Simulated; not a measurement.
Total energies of Cu(NCMe)(N(SiH3)2) (C2H9CuN2Si2) from the program at r2SCAN-D4/def2-TZVP, gas phase (1 Eh = 27.2114 eV = 2625.5 kJ/mol). The reference geometry is relaxed at r2SCAN-D4/def2-SVP.

```tsv
state	geometry	energy (Eh)
charge 0 singlet	reference	-2410.63165
charge 1 doublet	reference	-2410.36158
charge 0 triplet	relaxed at r2SCAN-D4/def2-SVP	-2410.52761
free Cu atom (doublet)	–	-1640.46806
free N atom (quartet)	–	-54.58101
free C atom (triplet)	–	-37.83292
free H atom (doublet)	–	-0.49993
free Si atom (triplet)	–	-289.34121
```

Work out the vertical ionisation energy to the doublet.

E(charge 1 doublet) − E(charge 0 singlet) = -2410.36158 − (-2410.63165) = 0.27007 Eh = 7.35 eV. For comparison, −ε of the highest occupied level is 4.93 eV at this level, 2.42 eV less.

Which of the charge 0 states is lowest, and how far above it are the others?

The singlet. triplet: -2410.52761 − (-2410.63165) = 0.10404 Eh = 273.2 kJ/mol.

What is the binding energy per atom against free atoms?

Atoms: 1 × (-1640.46806) + 2 × (-54.58101) + 2 × (-37.83292) + 9 × (-0.49993) + 2 × (-289.34121) = -2408.47771 Eh. Binding: -2408.47771 − (-2410.63165) = 2.15394 Eh = 58.61 eV, or 3.66 eV for each of 16 atoms (no zero-point energy, no counterpoise term).

Timing: 3 timed runs behind this (r2SCAN-D4/def2-TZVP single point; inputs of 16 atoms) needed 11 to 24 s of wall time each, on 4 threads of Arm Neoverse V2. Launch command: `dft run in.yaml --threads 4 --pin off --events-out ev --progress --plain --max-ram 4787MiB`. The hosts were shared, and the program was a development build.
